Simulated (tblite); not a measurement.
Calculated harmonic vibrations of the isolated species, GFN2-xTB (tblite), most abundant isotopes, no scaling. Errors from tens to a few hundred cm⁻¹ against measured bands are possible. Modes of hydrogen on phosphorus and silicon can be 10 to 20 % off. One conformer each. Thermal functions are those of the rigid rotor and harmonic oscillator, without mixing of conformers.

**Question.** Order these by their heat capacity Cp at 500 K, highest first (J/(mol K)).
A. `CC(=O)c1pcccp1`
B. `CO[C@@H]1OC1(F)F`
C. `CP1C=C1`
D. `N#C/C=C(/F)[SiH2]N`
E. `C#Cc1pcpcp1`
F. `C[PH+](C)C1CC1`

**Answer.** F (213.7), A (209.3), D (181.2), E (177.8), B (151.1), C (116.7).

```csv
SMILES,atoms,mass (u),symmetry number,modes under 300 cm⁻¹,ZPE (kJ/mol),S translation (J/(mol K)),S rotation,S vibration,S,Cp
C[PH+](C)C1CC1,18,103.07,1,6,402.0,177.4,121.6,168.3,467.3,213.7
CC(=O)c1pcccp1,15,155.99,1,7,268.2,182.6,130.8,184.7,498.0,209.3
N#C/C=C(/F)[SiH2]N,12,116.02,1,6,194.3,178.9,125.4,165.5,469.8,181.2
C#Cc1pcpcp1,11,155.94,2,5,153.8,182.6,124.9,156.0,463.4,177.8
CO[C@@H]1OC1(F)F,11,110.02,1,4,188.2,178.2,120.7,113.8,412.7,151.1
CP1C=C1,9,72.01,1,3,172.9,172.9,109.0,71.9,353.8,116.7
```

Entropies and Cp are for 500 K and 1 bar.

Cost: 5 of the runs behind this (GFN2-xTB harmonic vibrations; inputs of 11 to 18 atoms) took 0.21 to 0.83 s of wall time each (median 0.53 s), on one thread of various Arm Neoverse and Intel Xeon processors. The hosts were shared with other jobs.
